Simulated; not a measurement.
The nitrogen ion N+, configuration 1s1 2s2 2p2 3p1 (not the ground configuration). All-electron calculation, non-relativistic Kohn-Sham, PBEsol, spin-unpolarised, spherical densities, point nucleus. Program: a radial shooting solver on a logarithmic mesh with Libxc functionals.

Normalised radial functions P(r) = r R(r), r in bohr:

r            1s       3s       3p
0.015    0.4915   0.0430   0.0011
0.01923  0.6115   0.0535   0.0017
0.02464  0.7544   0.0659   0.0028
0.03132  0.9151   0.0798   0.0044
0.04014  1.1024   0.0957   0.0070
0.05143  1.3054   0.1125   0.0111
0.06591  1.5118   0.1288   0.0173
0.08378  1.6965   0.1416   0.0263
0.1074   1.8448   0.1482   0.0399
0.1376   1.9169   0.1431   0.0591
0.1749   1.8829   0.1217   0.0843
0.2241   1.7200   0.0773   0.1174
0.2872   1.4322   0.0081   0.1567
0.3681   1.0610  -0.0817   0.1978
0.4679   0.6909  -0.1750   0.2316
0.5996   0.3704  -0.2528   0.2474
0.7684   0.1575  -0.2777   0.2273
0.9846   0.0499  -0.2190   0.1565
1.252    0.0115  -0.0731   0.0353
1.604    0.0016   0.1447  -0.1326
2.055    0.0001   0.3711  -0.3128
2.634    0.0000   0.5346  -0.4638
3.348    0.0000   0.5817  -0.5414
4.291    0.0000   0.4898  -0.5065
5.499    0.0000   0.3045  -0.3618
6.99     0.0000   0.1387  -0.1960
8.958    0.0000   0.0417  -0.0740
11.48    0.0000   0.0076  -0.0180
14.71    0.0000   0.0007  -0.0026

1s: eigenvalue -470.29 eV, 0 radial nodes, <r> = 0.220 bohr, 90 % of the charge inside 0.393 bohr. 3s (empty): eigenvalue -9.090 eV, 2 radial nodes at r = 0.294, 1.37 bohr, <r> = 3.65 bohr, 90 % of the charge inside 5.37 bohr. 3p: eigenvalue -6.902 eV, 1 radial node at r = 1.32 bohr, <r> = 4.02 bohr, 90 % of the charge inside 5.99 bohr.

Timing: the run behind this took 0.07 s on one thread (processor not recorded).
